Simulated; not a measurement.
A set of 12 reactions (ligand exchange), with CCSD(T)/CBS values in kJ/mol:

```json
{"reaction": "`[SiH3][SiH2][GaH2]` + `COCS` → `COCS[SiH3]` + `[SiH3][GaH2]`", "ΔE": "-45.0"}
{"reaction": "`[F][Cd][O][SiH3]` + `[OH][Ge][F]` → `[F][Ge][O][SiH3]` + `[OH][Cd][F]`", "ΔE": "7.0"}
{"reaction": "`[CH3][AlH][C]1(O)BC1` + `[SiH3][TeH]` → `[CH3][AlH][Te][SiH3]` + `OC1BC1`", "ΔE": "-117.6"}
{"reaction": "`B/C=C/C` + `CN[SiH3]` → `BN(C)[SiH3]` + `C=CC`", "ΔE": "-117.1"}
{"reaction": "`C=[C](S)[GeH3]` + `CC(O)=S` → `CC(=S)[O][GeH3]` + `C=CS`", "ΔE": "-2.6"}
{"reaction": "`CNBN` + `N=CO` → `NB/N=C/O` + CH₃NH₂", "ΔE": "28.2"}
{"reaction": "`[OH][AlH][Cl]` + `N[SiH3]` → `[SiH3][NH][AlH][Cl]` + H₂O", "ΔE": "31.9"}
{"reaction": "`Cl[Si](Cl)(Cl)[SnH3]` + H₂Se → `Cl[Si](Cl)(Cl)[SeH]` + `[SnH4]`", "ΔE": "-29.7"}
{"reaction": "`C[SiH](F)CF` + `BO` → `BO[SiH](C)F` + `CF`", "ΔE": "-125.6"}
{"reaction": "`Cl[SiH2]S[Si](Cl)(Cl)Cl` + `[SH][GeH3]` → `Cl[SiH2][S][GeH3]` + `S[Si](Cl)(Cl)Cl`", "ΔE": "-0.7"}
{"reaction": "`C[B](Cl)[GeH3]` + `BS` → `B[S][GeH3]` + `CBCl`", "ΔE": "-46.8"}
{"reaction": "`BC1=CC1` + `C[SiH](F)P` → `BP[SiH](C)F` + `C1=CC1`", "ΔE": "14.9"}
```

Program: an electronic-structure code. Geometries: PBE0-D4/def2-TZVP. ΔE: electronic, gas phase. CBS: MP2 limit from def2 TZ/QZ plus the TZ coupled-cluster correction, frozen cores. This one scheme is used for every species. Double bonds are as drawn, so ΔE can hold a change between cis and trans. DFT in def2-TZVPP. B3LYP here is the variant with VWN-RPA as its local correlation; programs differ in this. Elements past krypton have def2 core potentials. For Cd, Ga, Ge, Se, Sn, Te outer-core shells are correlated without core-valence functions, which leaves a few kJ/mol of doubt a bond. Scalar relativity is left out up to krypton. Each species was taken in one conformer, which may not be the lowest.

Task: Give the mean, mean absolute and largest difference (level minus CCSD(T)/CBS, kJ/mol) for: PBE-D4, r2SCAN-D4, PBE0-D4, B3LYP-D4, ωB97X-V, B2PLYP, r2SCAN, PBE0, B3LYP, HF/def2-TZVPP, MP2/def2-TZVPP, CCSD(T)/def2-TZVPP, SCS-MP2/def2-QZVPP, MP2/CBS(def2). (Best estimate.)

Result: Computed: 
| level | mean | mean absolute | largest |
| --- | --- | --- | --- |
| PBE-D4 | 5.4 | 5.9 | 17.8 |
| r2SCAN-D4 | 2.2 | 3.7 | 9.4 |
| PBE0-D4 | 2.8 | 3.1 | 9.8 |
| B3LYP-D4 | 0.4 | 3.0 | -6.9 |
| ωB97X-V | 0.7 | 2.9 | 5.8 |
| B2PLYP | -0.2 | 2.9 | 9.3 |
| r2SCAN | 2.3 | 4.0 | 9.3 |
| PBE0 | 3.2 | 4.0 | 10.0 |
| B3LYP | 1.1 | 4.5 | 13.0 |
| HF/def2-TZVPP | -7.7 | 13.6 | -32.3 |
| MP2/def2-TZVPP | -1.3 | 3.8 | -8.2 |
| CCSD(T)/def2-TZVPP | 0.3 | 1.7 | 3.9 |
| SCS-MP2/def2-QZVPP | -2.4 | 3.7 | -7.7 |
| MP2/CBS(def2) | -1.6 | 3.5 | -8.1 |

The largest T1 diagnostic in the set is 0.017, for `[OH][Cd][F]` (customary mark 0.02).

CCSD(T)/CBS is a level of theory with its own doubt, and the functionals carry their triple-zeta basis error, so these figures describe this set and don't rank the functionals.

Wall-clock times of runs on species here (3 to 14 atoms): PBE-D4/def2-TZVPP single point (48 runs), 0.25 to 12 s each on 2 to 4 threads, plus one NVIDIA H100 GPU for one of the runs; B3LYP-D4/def2-TZVPP single point (48 runs), 0.25 to 24 s each on 2 to 4 threads, plus one NVIDIA H100 GPU for one of the runs; wB97X-V/def2-TZVPP single point (48 runs), 0.5 to 31 s each on 2 to 4 threads, plus one NVIDIA H100 GPU for one of the runs; MP2/def2-QZVPP single point (36 runs), 3.6 to 69 s each on 2 to 4 threads, plus one NVIDIA H100 GPU for one of the runs; CCSD(T)/def2-QZVPP single point (11 runs), 1.4 s to 9.2 min each on 2 to 4 threads, plus one NVIDIA H100 GPU for 2 of the runs; CCSD(T)/def2-TZVPP single point (48 runs), 0.3 s to 11 min each on 2 to 4 threads, plus one NVIDIA H100 GPU for 2 of the runs. They ran on various AMD EPYC, Arm Neoverse and Intel Xeon processors (where recorded). Some hosts and some GPUs were shared with other jobs. The program was a development build.
